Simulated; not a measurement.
Start from `F[SiH2]C[SiH3]` and change one atom or group to get `O[SiH](F)C[SiH3]`.

PBE0-D4/def2-TZVP geometries, multiplicity 1. Each molecule was computed in one conformer, which needn't be the lowest.

```tsv
property	`F[SiH2]C[SiH3]`
HOMO–LUMO gap (ωB97M-V/def2-TZVPP) / eV	12.94
LUMO energy (B3LYP/def2-TZVPP) / eV	-0.02
HOMO–LUMO gap (PBE0/def2-TZVPP) / eV	9.10
HOMO energy (PBE0/def2-TZVPP) / eV	-8.90
HOMO energy (PBE/def2-TZVPP) / eV	-7.60
HOMO energy (ωB97M-V/def2-TZVPP) / eV	-11.10
```

Question: What does the change do to each property? (Best estimate.)

Answer: The calculation gave: 
```
                               property  `O[SiH](F)C[SiH3]`  shift
HOMO–LUMO gap (ωB97M-V/def2-TZVPP) / eV               12.82  -0.12
    LUMO energy (B3LYP/def2-TZVPP) / eV                0.08   0.10
   HOMO–LUMO gap (PBE0/def2-TZVPP) / eV                9.13   0.03
     HOMO energy (PBE0/def2-TZVPP) / eV               -8.75   0.15
      HOMO energy (PBE/def2-TZVPP) / eV               -7.36   0.24
  HOMO energy (ωB97M-V/def2-TZVPP) / eV              -10.97   0.13
```

B3LYP here is the variant with VWN-RPA as its local correlation; programs differ in this.

Positive LUMOs are unbound, so they and the gaps depend on the basis.

Wall times of runs on species here (11 to 12 atoms): PBE0-D4/def2-TZVPP single point (2 runs), 2.2 to 5.5 s each; wB97M-V/def2-TZVPP single point (2 runs), 9 to 21 s each; PBE0-D4/def2-TZVP relaxation (2 runs), 26 to 72 s each. They ran on 4 threads of Arm Neoverse V1 or Arm Neoverse V2. The hosts were shared, and the program was a development build.
